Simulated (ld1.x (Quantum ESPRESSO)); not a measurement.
Values are calculated unless marked as measured or tabulated.
## Hardness and transferability of assorted potentials

Generated with ld1.x 7.5 (TM, RRKJ, ultrasoft, PAW), atompaw 4.2 or ONCVPSP 4.0.1. The cutoff is in Ry: for ld1.x and atompaw files where the sum of valence levels is converged to 10 mRy in a Bessel basis, for ONCV files where the hardest occupied wave has 1 mHa per electron of residual kinetic energy. The error is the largest all-electron minus pseudo excitation energy over each file’s own four to seven test configurations (ionisations up to +4, promotions, holes and added fractions of an electron), all of which were solved. The labels leave out finer settings (local radius, basis sizes, second energies), which also bear on the numbers. Spin-polarised tests are not counted. The rows are a selection from randomly drawn settings: files with unsolved tests, undetermined cutoffs or missed reference levels are left out.

A true bound ghost makes a file unfit for plane-wave use even where its test errors are small: the radial tests pick states by their node count and pass the ghost by.

| element | potential | cutoff (Ry) | largest error (meV) | bound ghosts |
| --- | --- | --- | --- | --- |
| B | TM, PBE, non-relativistic, rc 1.50/2.40/2.40 (spd), local smoothed, core correction no, reference 2s2 2p1 | 18 | +154 | none |
| N | RRKJ, LDA (PZ), non-relativistic, rc 0.90/1.90 (sp), local p, core correction no, reference 2s2 2p3 | 80 | +2453 | none |
| S | ultrasoft, LDA (PZ), scalar-relativistic, rc 1.25/1.60 (sp), local smoothed, core correction no, reference 3s2 3p4 | 25 | +276 | none |
| S | ultrasoft, PBEsol, scalar-relativistic, rc 1.35/1.40/1.10 (spd), local smoothed, core correction yes, reference 3s2 3p3.5 | 18 | +19 | none |
| Rb | TM, PBE, scalar-relativistic, rc 2.90/3.70/3.00 (spd), local s, core correction no, reference 5s0.75 5p0.25 | 6 | +60 | p |
| Rb | TM, LDA (PZ), scalar-relativistic, rc 3.45/3.10/4.20 (spd), local s, core correction yes, reference 4d0 5s0 5p1 | 15 | +13 | p |
| Ru | TM, LDA (PZ), scalar-relativistic, rc 0.95/1.30/1.55 (spd), local s, core correction yes, reference 4s2 4p6 4d6 5s0 5p0 | 120 | +168 | none |
| At | TM, LDA (PZ), scalar-relativistic, rc 1.55/2.15/1.10/1.65 (spdf), local smoothed, core correction no, reference 5d10 6s2 6p5 | 110 | +18 | s, p |

Problem. Fill in the row for P: PAW, PBE, scalar-relativistic, rc 1.70/2.15/2.15 (spd), local smoothed, core correction yes, reference 3s2 3p3.

Solution. cutoff 12 Ry, largest error -22 meV, bound ghosts: none.

Problem. Fill in the row for Ar: ultrasoft, LDA (PZ), scalar-relativistic, rc 1.35/0.95/1.35 (spd), local smoothed, core correction yes, reference 3s2 3p6.

Solution. cutoff 35 Ry, largest error -16 meV, bound ghosts: p.

Timing: 10 timed runs behind this took 0.62 to 2.2 s of wall time each (median 1.4 s), on one thread (processor not recorded).
